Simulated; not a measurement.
Species: At63+. Configuration: [Ar] 3d4. All-electron calculation, non-relativistic Kohn-Sham, PBE, spin-polarised, spherical densities, point nucleus; open shells are filled with parallel spins first (spin-orbit coupling, left out, can overturn this in heavy ions); relativity is left out, which matters for an element this heavy. Program: a radial shooting solver on a logarithmic mesh with Libxc functionals.

Radial electron density D(r) = 4 pi r^2 rho(r):

| r (bohr) | D(r) (e/bohr) | spin D(r) |
|---|---|---|
| 0.0006627 | 2.174 | -0.0000823 |
| 0.0007354 | 2.644 | -0.000100 |
| 0.0008225 | 3.259 | -0.000123 |
| 0.0009127 | 3.951 | -0.000150 |
| 0.001021 | 4.853 | -0.000184 |
| 0.001142 | 5.948 | -0.000225 |
| 0.001267 | 7.169 | -0.000271 |
| 0.001417 | 8.743 | -0.000331 |
| 0.001585 | 10.63 | -0.000402 |
| 0.001759 | 12.71 | -0.000480 |
| 0.001967 | 15.34 | -0.000579 |
| 0.002183 | 18.21 | -0.000687 |
| 0.002442 | 21.81 | -0.000822 |
| 0.002731 | 25.98 | -0.000977 |
| 0.00303 | 30.40 | -0.00114 |
| 0.003389 | 35.79 | -0.00134 |
| 0.003791 | 41.83 | -0.00156 |
| 0.004207 | 48.01 | -0.00178 |
| 0.004705 | 55.21 | -0.00202 |
| 0.005221 | 62.32 | -0.00225 |
| 0.005839 | 70.27 | -0.00248 |
| 0.006531 | 78.30 | -0.00264 |
| 0.007247 | 85.56 | -0.00269 |
| 0.008106 | 92.85 | -0.00254 |
| 0.008995 | 98.80 | -0.00206 |
| 0.01006 | 104.0 | -0.000910 |
| 0.01125 | 107.5 | 0.00140 |
| 0.01249 | 109.3 | 0.00534 |
| 0.01397 | 109.3 | 0.0129 |
| 0.01562 | 107.8 | 0.0265 |
| 0.01733 | 105.4 | 0.0481 |
| 0.01939 | 102.6 | 0.0876 |
| 0.02151 | 100.6 | 0.149 |
| 0.02406 | 100.1 | 0.258 |
| 0.02691 | 102.3 | 0.438 |
| 0.02986 | 107.1 | 0.703 |
| 0.0334 | 115.0 | 1.15 |
| 0.03736 | 124.8 | 1.83 |
| 0.04146 | 133.7 | 2.76 |
| 0.04637 | 140.9 | 4.19 |
| 0.05145 | 143.2 | 6.01 |
| 0.05755 | 139.7 | 8.58 |
| 0.06437 | 129.8 | 11.8 |
| 0.07142 | 116.6 | 15.4 |
| 0.07989 | 101.4 | 19.6 |
| 0.08864 | 89.68 | 23.6 |
| 0.09915 | 82.66 | 27.3 |
| 0.1109 | 82.16 | 29.8 |
| 0.1231 | 85.65 | 30.6 |
| 0.1376 | 89.48 | 29.3 |
| 0.154 | 88.75 | 25.9 |
| 0.1708 | 81.47 | 21.4 |
| 0.1911 | 66.87 | 15.8 |
| 0.212 | 49.80 | 10.8 |
| 0.2371 | 31.77 | 6.41 |
| 0.2652 | 17.44 | 3.32 |
| 0.2943 | 8.633 | 1.57 |
| 0.3292 | 3.404 | 0.601 |
| 0.3682 | 1.101 | 0.191 |
| 0.4086 | 0.3169 | 0.0546 |
| 0.457 | 0.06557 | 0.0113 |
| 0.5071 | 0.01194 | 0.00210 |
| 0.5672 | 0.001432 | 0.000258 |

D(r) has 3 maxima, at r = 0.0133, 0.0510, 0.144 bohr, and minima at 0.0233, 0.106 bohr, inside which lie 1.95, 11.27 electrons.

Run time: the calculation behind this took 0.13 s of wall time on one thread (processor not recorded).
